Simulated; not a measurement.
Spin states of hydrogen iodide, started from a rough parent molecule geometry. Each multiplicity (1, 3) was relaxed separately, from its own PBE0/def2-TZVP with def2 ECPs geometry; that of the singlet:

```xyz
2

I      0.8045     0.0057    -0.0250
H     -0.8045    -0.0057     0.0250
```

Charge 0. Energies are electronic, without zero-point terms. Runs at multiplicity 5 are not shown (unconverged, doubtful or too high), so this orders the listed states alone. The multiplicity alone is fixed; the spatial state is the one that the search reached.

Results with frozen-core CCSD(T)/def2-TZVP with def2 ECPs (unrestricted):

| state | ΔE (kcal/mol) | <S²> of the reference | point group | bonding | Hessian |
|---|---|---|---|---|---|
| singlet | 0.0 | 0.00 | C∞v | same bonds | minimum |
| triplet | 75.9 | 2.01 | C∞v | separated I + H (closest contact I···H 4.3 Å), [H].[I] | shallow minimum of a very loose contact (lowest mode 61 cm⁻¹) |

- singlet: Bond lengths (Å): I1–H2 1.607.
- triplet: Shortest distance (Å): I1···H2 4.27.

Frozen orbitals beyond the core potentials: 4. Spin–orbit coupling is left out, which matters for heavy atoms.
triplet: Which piece holds the spin is not read from the run.
triplet: Distances between the pieces and their soft modes are only loosely converged.
